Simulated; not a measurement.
Harmonic frequencies (cm⁻¹) at PBE0-D4/def2-TZVP from the program: 42, 62, 144, 252, 491, 528, 592, 625, 660, 742, 869, 885, 927, 941, 951, 952, 2229, 2246, 2251, 2252, 2265.

Each molecule was computed in one conformer, which needn't be the lowest.

**Question.** Which molecule is it?
A. `F[SiH]([SiH3])S`
B. `O[SiH2][SiH2]Cl`
C. `F[SiH2]S[SiH3]`
D. `F[SiH2][SiH2]S`

**Answer.** C.

Wall-clock times of runs on species here: PBE0-D4/def2-TZVP vibrational analysis (4 runs), 93 s to 8.5 min each. They ran on 2 threads of Arm Neoverse V1 or Intel Xeon at 2.8 GHz (where recorded). Some shared hosts; development build.
